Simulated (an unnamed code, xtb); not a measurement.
One start relaxed at several levels (xtb for GFN2-xTB, else the unnamed code in def2-TZVP; the unnamed code runs restricted): H8O3Si3 (intended: SMILES O[Si](O)([SiH3])O[SiH3]), positions of O3 and Si6 exchanged.

```xyz
14

O      0.6210    -2.3671    -0.6930
Si     0.4402    -0.7189    -0.2491
O     -0.0818     1.8266    -1.2709
Si    -0.9262    -0.6235     1.5254
O     -0.2286     0.1392    -1.5915
Si     1.9852    -0.0939     0.1744
H     -0.2861    -2.6547    -0.9673
H      2.2908    -0.6647     0.9236
H     -2.2623    -1.0973     1.1356
H     -0.3920    -1.4825     2.5923
H     -1.0146     0.7587     2.0175
H     -0.6535     2.5758    -2.3993
H      1.3333     2.2077    -1.1405
H     -0.8254     2.1945    -0.0571
```
Charge 0, spin multiplicity 1.

Bonds are judged by distance (1.2 times the sum of covalent radii, 1.32 for bridging hydrogen, 1.5 where pieces are held stiffly; atoms across a flat four-ring of two O, N, S or halogen bridges, and doubly bridged s-block atoms, are not joined).

| level | first stationary point | lowering from it (kcal/mol) | final structure | point group | O–Si bonds (Å) | Si–Si bonds (Å) | O–H bonds (Å) | lowest mode (cm⁻¹) | rough cost (core-s, shared machine) |
|---|---|---|---|---|---|---|---|---|---|
| GFN2-xTB | minimum | 0.0 | O[SiH2][Si](O)(O)[SiH3] | C1 | 1.636 to 1.654 | 2.294 to 2.325 | 0.951 to 0.953 | 23 | - |
| PBE | minimum of the loosely bound pieces | 0.0 | complex of H6O2Si3 + H2O (closest contact O···H 1.8 Å), O.O=[Si](O)[SiH2][SiH3] | C1 | 1.548 to 1.645 | 2.344 to 2.354 | 0.971 to 0.994 | 34 | 1000 |
| PBE0 | minimum of the loosely bound pieces | 0.0 | complex of H6O2Si3 + H2O (closest contact O···H 1.8 Å), O.O[Si](O)=[SiH][SiH3] | C1 | 1.614 to 1.620 | 2.256 to 2.379 | 0.962 to 0.986 | 34 | 3000 |

GFN2-xTB: Another start of this set ends 72.2 kcal/mol lower at this level (H6O2Si2 + H2OSi, closest contact O···H 1.63 Å; C1).
PBE: Another start of this set ends 63.3 kcal/mol lower at this level (the intended structure, SMILES O[Si](O)([SiH3])O[SiH3]; C1).
PBE, PBE0: Distances between the pieces and their soft modes are only loosely converged.
PBE0: Another start of this set ends 76.4 kcal/mol lower at this level (the intended structure, SMILES O[Si](O)([SiH3])O[SiH3]; C1).
